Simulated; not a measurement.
Results of a calculation; reference values are marked as such.
Question: These are the eigenvalues of the occupied orbitals of an atom or ion with whole-number occupations (hartree). Code: a radial shooting solver on a logarithmic mesh with Libxc functionals. Model: non-relativistic Kohn-Sham, LB94 model potential, spin-polarised, spherical densities, point nucleus.

orbital  eigenvalue
1s up     -3337.710
1s down   -3337.636
2s up     -669.1291
2s down   -669.0941
2p up     -650.7523
2p down   -650.7249
3s down   -247.7979
3s up     -247.7617
3p down   -239.1696
3p up     -239.1419
3d down   -223.4106
3d up     -223.4045
4s up     -127.9045

Which element is it, and in what charge state? The configuration may be excited. Open shells, if any, are filled with parallel spins first.

Answer: Z = 86, radon, charge +57: Rn57+ in [Ar] 3d10 4s1. The list shows which subshells hold electrons but not how many an open one holds; the 1s level, -3337.7 hartree, gives Z - s = 81.7 by -(Z - s)^2/2, which with screening narrows Z to a few neighbours, and the depths of the outer levels then fix element, charge and occupations together.

Run time: the run behind this took 0.15 s (wall time) on one thread (processor not recorded).
